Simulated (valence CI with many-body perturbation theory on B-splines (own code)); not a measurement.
Values are calculated unless marked as measured or tabulated.
# Ladder of approximations for Lv85+

Level of theory: valence CI with perturbative core correlation (CI+MBPT): three valence electrons over a frozen Dirac-Fock core [Ar] 3d10, a basis of 11 s, 11 p, 9 d, 7 f, 5 g, 2 h, 1 i functions for each j, with the one-electron correlation potential Σ1 (screened to all orders), the two-electron term Σ2, the three-electron term Σ3, Breit, model QED; selected single and double excitations, second order for the rest (own B-spline code, finite nucleus).

No measured spectrum was set against this ion. As an estimate, large intervals hold to a few tenths of a per cent, small ones and those within an open d or f shell to about a per cent. The start configuration was taken from a lighter ion of the sequence.

Each rung adds one term. CI alone is the Dirac-Coulomb CI over the frozen core; QED comes last and gives the full result, which names the levels. Energies are above (4s^2 4p1/2) J=1/2 on the same rung, in × 10³ cm⁻¹.

Levels are named by their leading jj configuration (3d3/2^4 stands for four electrons in 3d with j = 3/2), which in mixed levels can hold well under half, so a name can repeat and another be missing. Letters in brackets count levels of one name in rising energy.

```
                     Level  CI alone    + Σ1    + Σ2    + Σ3  + Breit    Full
        (4s 4p1/2^2) J=1/2    1766.1  1763.0  1761.9  1762.0   1825.2  1772.0
        (4s^2 4p3/2) J=3/2    9733.9  9742.5  9746.4  9746.5   9641.9  9641.1
(4s 4p1/2 4p3/2) J=3/2 [a]     11267   11272   11281   11282    11238   11185
    (4s 4p1/2 4p3/2) J=5/2     11412   11418   11423   11423    11376   11323
(4s 4p1/2 4p3/2) J=3/2 [b]     11578   11584   11584   11584    11537   11485
    (4s 4p1/2 4p3/2) J=1/2     11605   11611   11608   11608    11564   11510
        (4s^2 4d3/2) J=3/2     12391   12396   12390   12390    12285   12263
     (4p1/2^2 4p3/2) J=3/2     13342   13345   13343   13343    13358   13253
(4s 4p1/2 4d3/2) J=3/2 [a]     13782   13783   13790   13790    13748   13673
    (4s 4p1/2 4d3/2) J=5/2     13928   13929   13933   13933    13885   13812
        (4s^2 4d5/2) J=5/2     14038   14045   14042   14042    13912   13894
    (4s 4p1/2 4d3/2) J=1/2     14130   14131   14125   14126    14082   14008
(4s 4p1/2 4d3/2) J=3/2 [b]     14173   14174   14169   14169    14125   14050
(4s 4p1/2 4d5/2) J=5/2 [a]     15583   15587   15589   15589    15522   15451
    (4s 4p1/2 4d5/2) J=7/2     15707   15711   15710   15710    15637   15567
(4s 4p1/2 4d5/2) J=5/2 [b]     15788   15792   15790   15790    15721   15651
    (4s 4p1/2 4d5/2) J=3/2     15808   15812   15808   15808    15742   15671
     (4p1/2^2 4d3/2) J=3/2     15808   15806   15805   15805    15824   15698
        (4s^2 4f5/2) J=5/2     16643   16649   16646   16646    16506   16483
```

(1) How does the ionisation energy move along the ladder, and which term matters most?

Results:

(1) CI alone 8679.1, + Σ1 8682.1, + Σ2 8682.7, + Σ3 8682.6, + Breit 8661.4, + QED 8659.1 eV. The largest step is Breit, -21.3 eV.

The calculation behind this needed 2 min (wall time) on one thread of Arm Neoverse V1. The host was shared, so the time is rough.
